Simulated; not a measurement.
Species: He+. Configuration: 1s1 (the NIST ground configuration).

Method: Dirac Kohn-Sham, B86b exchange with PBE correlation, spin-unpolarised, spherical densities, finite nucleus; Gaussian nuclear charge, rms radius 1.6755 fm; computed with a radial shooting solver on a logarithmic mesh with Libxc functionals.

Energy parts (hartree):
part                    energy
total                 -1.90823
kinetic                1.89393
electron-nucleus      -3.89129
Hartree                0.60225
exchange-correlation  -0.51310

Orbitals (lengths in bohr, moments of r in powers of bohr; r(max) is where P^2 peaks):
| orbital | occ. | eigenvalue (hartree) | r(max) |
|---|---|---|---|
| 1s1/2 | 1 | -1.44273 | 0.5061 |

The highest occupied level is 1s1/2 at -39.259 eV. For comparison, the ionisation energy in NIST's Atomic Spectra Database is 54.418 eV (theoretical). In exact Kohn-Sham theory the highest level is minus the ionisation energy, but local and semilocal functionals leave it too shallow, through self-interaction and a potential that decays too fast; potentials with the right tail come closer. The density falls to 0.001 e/bohr^3 at r = 2.03 bohr. Summed over all electrons, <r^2> = 0.8271 bohr^2, which gives a Langevin (diamagnetic) susceptibility term of -0.655 x 10^-6 cm^3/mol. The electron density at the nucleus is 2.466 e/bohr^3.

Beside tabulated values, note that spin-unpolarised runs miss the spin-polarisation part of the exchange energy of open shells.

Cost: the run behind this took 0.04 s on one thread (processor not recorded).
